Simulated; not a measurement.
Coupled-cluster diagnostics for ZrMeF3 (CH₃F₃Zr).

Geometry of the singlet (PBE0-D4/def2-SVP):

```xyz
8

Zr   -0.5754   -0.1719   -0.8634
C     0.6280    0.1876    0.9425
H     1.3809    0.9770    0.7684
H     1.1643   -0.7272    1.2523
H    -0.0075    0.5082    1.7873
F    -1.7677   -1.5864   -0.4286
F     0.6559   -0.6474   -2.2307
F    -1.4785    1.4600   -1.2278
```

In the def2 sets Zr takes a core potential; there is no spin–orbit coupling. Correlated methods freeze 4 core orbitals; core or outer-core shells of Zr are correlated, in sets that lack core-valence functions.

(1) Estimate the CCSD(T) correlation energy, the shares of MP2 and (T), T1 and the reference's ⟨S²⟩ for: charge 0, singlet, own geometry in def2-TZVP; and the rough time on 4 threads of Arm Neoverse V2 on a shared host.

Results:

(1) 
```csv
state,basis,correlation (eV),MP2 share (%),(T) share (%),T1,⟨S²⟩ (pure),wall time
"charge 0, singlet, own geometry",def2-TZVP,-35.005,96.3,3.3,0.016,0.00 (0.00),85 s
```
Customary marks for T1 are 0.02 (closed shells), 0.045 (open shells) and about 0.05 (3d metals). T1 stays under 0.02 throughout.
